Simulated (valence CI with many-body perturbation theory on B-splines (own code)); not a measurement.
Results of a calculation; reference values are marked as such.
## Basis-set convergence for Cn¹⁰⁷⁺

Method: relativistic CI+MBPT: three valence electrons over a frozen Dirac-Fock core [He], a basis of 9 s, 9 p, 8 d, 6 f, 3 g, 1 h functions for each j, with the one-electron correlation potential Σ1 (screened to all orders), the two-electron term Σ2, the three-electron term Σ3, Breit, model QED; selected single and double excitations, second order for the rest, scaled by the run's own slope (own B-spline code, finite nucleus).

No measured spectrum was set against this ion. As an estimate, large intervals hold to a few tenths of a per cent, small ones and those within an open d or f shell to about a per cent. The start configuration was taken from a lighter ion of the sequence.

The reference run has the lowest level (2s^2 2p1/2) J=1/2 and an ionisation energy of 53328.2 eV. Its largest variational space holds 8995 state functions.

Levels are named by their leading jj configuration (3d3/2^4 stands for four electrons in 3d with j = 3/2), which in mixed levels can hold well under half, so a name can repeat and another be missing. Letters in brackets count levels of one name in rising energy.

Changed runs:
A. basis 6 s, 6 p, 5 d, 3 f, 1 g
B. basis 5 s, 5 p, 4 d, 2 f

Excitation energies of the reference run in eV, and shifts in cm⁻¹:

| Level | Reference | A | B |
| --- | --- | --- | --- |
| (2s 2p1/2^2) J=1/2 | 504 | -340 | -1105 |
| (2s^2 2p3/2) J=3/2 | 11445 | +853 | +726 |
| (2s 2p1/2 2p3/2) J=3/2 [a] | 11758 | +516 | -260 |
| (2s 2p1/2 2p3/2) J=5/2 | 11792 | +1720 | +1471 |
| (2s 2p1/2 2p3/2) J=3/2 [b] | 11946 | +1291 | +1132 |
| (2s 2p1/2 2p3/2) J=1/2 | 11952 | +1300 | +890 |
| (2p1/2^2 2p3/2) J=3/2 | 12452 | +59 | -943 |
| (2s 2p3/2^2) J=5/2 | 23239 | +1604 | +927 |
| (2s 2p3/2^2) J=1/2 | 23446 | +1284 | +713 |
| (2s 2p3/2^2) J=3/2 | 23449 | +1611 | +1243 |
| (2p1/2 2p3/2^2) J=3/2 | 23791 | +1171 | +205 |
| (2p1/2 2p3/2^2) J=5/2 | 23801 | +1654 | +1131 |
| Ionisation energy (eV) | 53328.2 | +0.13 | +0.06 |

Run times: 3 timed runs behind this needed 5.3 to 11 s of wall time each, on one thread of Arm Neoverse V1. The hosts were shared with other jobs, which can slow a run.
